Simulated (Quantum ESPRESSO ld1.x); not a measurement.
Q: Species: the mendelevium ion Md27+. Configuration: [Xe] 4f14 5d6 (the NIST ground configuration). Method: Dirac Kohn-Sham, relativistic LDA (MacDonald-Vosko exchange, VWN5 correlation), spin-unpolarised, spherical densities, point nucleus; open shells fill j = l - 1/2 first; computed with ld1.x of Quantum ESPRESSO 7.5.

Spin-orbit splittings of the eigenvalues, e(l+1/2) - e(l-1/2), with zeta = 2 splitting/(2l+1) and mean radii in bohr:

| shell | occ. | splitting (eV) | zeta (eV) | <r> j=l-1/2 | <r> j=l+1/2 |
|---|---|---|---|---|---|
| 2p | 6 | 6062 | 4041 | 0.03899 | 0.05048 |
| 3p | 6 | 1435 | 956.8 | 0.1193 | 0.1397 |
| 3d | 10 | 275.1 | 110.0 | 0.1197 | 0.1256 |
| 4p | 6 | 396.2 | 264.2 | 0.2710 | 0.3093 |
| 4d | 10 | 70.74 | 28.30 | 0.3017 | 0.3125 |
| 4f | 14 | 20.15 | 5.757 | 0.2927 | 0.2977 |
| 5p | 6 | ? | ? | 0.5484 | 0.6118 |
| 5d | 6 | 20.21 | 8.084 | 0.6380 | 0.6550 |
| 6p | 0 | 47.55 | 31.70 | 0.9600 | 1.044 |

Estimate the 5p splitting.

A: 117.9 eV (zeta = 78.61 eV).

Time and hardware: the calculation behind this took 0.84 s of wall time on one thread of Intel Xeon at 2.6 GHz. The host was shared with other jobs.
